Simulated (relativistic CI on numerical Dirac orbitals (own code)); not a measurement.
What each ingredient does to the levels of Cm²³⁺

Base calculation: Dirac-Coulomb-Breit CI, KLI orbitals optimised for each configuration, model QED, unscaled Slater integrals.

Configurations in the expansion (outside the closed core [Kr] 4d10 4f14): 5s²5p⁶5d⁵, 5s²5p⁶5d⁴5f, 5s²5p⁵5d⁶, 5s²5p⁶5d⁴6s, 5s²5p⁶5d⁴5g, 5s5p⁶5d⁶, 5s²5p⁵5d⁵5f, 5s²5p⁶5d⁴6p, 5s²5p⁶5d³5f6s, 5s²5p⁶5d³6s6p, 5s²5p⁵5d⁵5g, 5s5p⁶5d⁵5f, 5s²5p⁶5d⁴6d, 5s²5p⁶5d⁴7s, 5s²5p⁶5d³6s², 5s²5p⁶5d²5f6s², 5s²5p⁶5d²5g6s², 5s²5p⁵5d³5f6s², 5p⁶5d⁷, 5p⁵5d⁸, 5p⁵5d⁷5f. Double excitations out of closed p, d and f shells are left out; levels of such configurations are missing from the list, as are those of other unlisted configurations, and high levels can miss mixing partners. These lack a partner that the ground configuration has and come out too high: 5s²5p⁵5d⁵5g.

The lowest level and the first level of each name with at least 55 % of one term (blank where a level has no safe partner in the second run):

| Level | Base (cm⁻¹) | Shift (cm⁻¹) |
| --- | --- | --- |
| 5s²5p⁶5d⁵ ⁴P5/2 | 0 | 0 |
| 5s²5p⁶5d⁵ ²D3/2 | 170595 | -1513 |
| 5s²5p⁶5d⁵ ⁴D1/2 | 217248 | +2094 |
| 5s²5p⁶5d⁵ ²I13/2 | 217435 | +5203 |
| 5s²5p⁶5d⁵ ²G7/2 | 240178 | +4006 |
| 5s²5p⁶5d⁵ ⁴F5/2 | 245650 | +91 |
| 5s²5p⁶5d⁵ ²G9/2 | 275587 | +2786 |
| 5s²5p⁶5d⁵ ²P3/2 | 305474 | +3056 |
| 5s²5p⁵5d⁶ ⁴H°13/2 | 1104095 | -17819 |
| 5s²5p⁵5d⁶ ⁴I°15/2 | 1128395 | -16598 |

At this charge energies of transitions that change n are usually good to better than 1 %, and those within a shell (Δn = 0) to a few per cent. Terms inside the open d or f shell come out 10 to 20 % too wide with unscaled integrals.

(1) One thing was changed in a second run, which moved the levels as shown. Which?
A. only the first 3 configurations
B. QED terms removed
C. valence Slater integrals scaled by 0.9
D. Breit term removed

Answers

(1) A. Only the first 3 configurations. With fewer configurations the levels that remain lose their mixing partners.

LS names give the leading component of a level, which can be under half, so a name can repeat, a term be missing and a line seem to break the LS rules.

Of two timed runs behind this, the shorter took 0.98 s of wall time and the longer 27 s, on one thread of Arm Neoverse N1. The hosts were shared with other jobs.
